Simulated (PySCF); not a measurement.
Isomers of C7H4F2O. Level of theory: PySCF 2.14.0, density-fitted response routines, TDDFT CAM-B3LYP/def2-SVPD, vertical, gas phase, core orbitals frozen in the response. Geometries: GFN2-xTB; one conformer of each isolated species. Triplets are in the Tamm–Dancoff approximation.

A. `C#CC#C/C=C\OC(F)F`
B. `c1c(c1=O)[C@@H](C#C)C(F)F`
C. `O=C(F)c1cccc(F)c1`
D. `C=C1C(F)=CC(=O)C=C1F`

Lowest singlet levels (six at most, fewer where fewer were computed) with oscillator strengths:

1. 4.92 eV (f 0.049); 5.40 eV (f 0.000); 5.63 eV (f 0.190); 6.74 eV (f 0.454); 6.98 eV (f 0.389); 7.41 eV (f 0.001); T1 3.72 eV
2. 3.48 eV (f 0.000); 4.27 eV (f 0.003); 4.83 eV (f 0.643); 6.41 eV (f 0.012); 6.52 eV (f 0.000); 6.78 eV (f 0.000); T1 2.44 eV
3. 4.31 eV (f 0.006); 4.45 eV (f 0.131); 4.47 eV (f 0.007); 6.11 eV (f 0.793); 6.47 eV (f 0.039); 6.71 eV (f 0.001); T1 2.98 eV
4. 4.52 eV (f 0.000); 5.66 eV (f 0.000); 6.52 eV (f 0.001); 6.65 eV (f 0.017); 6.69 eV (f 0.088); 6.86 eV (f 0.004); T1 4.10 eV

Question: Which spectrum belongs to which structure?

Answer: 1 = C, 2 = D, 3 = A, 4 = B.
- A: S1 at 4.31 eV, HOMO-1→LUMO (48%), HOMO→LUMO+1 (40%); Löwdin shares by element: HOMO carbon 62% or more (atoms not listed hold the other 38%); LUMO carbon 62% or more (atoms not listed hold the other 38%); HOMO -8.15 and LUMO -0.75 eV.
- B: S1 at 4.52 eV, HOMO→LUMO (95%); Löwdin shares by element: HOMO oxygen 52%, carbon 40% or more; LUMO carbon 72% or more, hydrogen 7% or more (atoms not listed hold the other 21%); HOMO -8.50 and LUMO -0.11 eV.
- C: S1 at 4.92 eV, HOMO→LUMO (80%), HOMO-1→LUMO+1 (10%); Löwdin shares by element: HOMO carbon 54% or more, fluorine 11% or more (atoms not listed hold the other 34%); LUMO carbon 45% or more, oxygen 14% (atoms not listed hold the other 41%); HOMO -9.22 and LUMO -1.27 eV; point group Cs, 1 of its 6 listed states under f = 0.0005.
- D: S1 at 3.48 eV, HOMO-1→LUMO (91%), HOMO-1→LUMO+3 (8%); Löwdin shares by element: HOMO carbon 44% or more, oxygen 18% (atoms not listed hold the other 38%); LUMO carbon 46% or more, oxygen 14% (atoms not listed hold the other 40%); HOMO -9.01 and LUMO -2.16 eV; point group C2v, 3 of its 6 listed states under f = 0.0005.

Run times: 4 timed runs behind this (TDDFT CAM-B3LYP/def2-SVPD; inputs of 14 atoms) took 53 s to 2.8 min of wall time each, on one thread of Arm Neoverse V2 (where recorded). Some hosts were shared, so the times are rough.
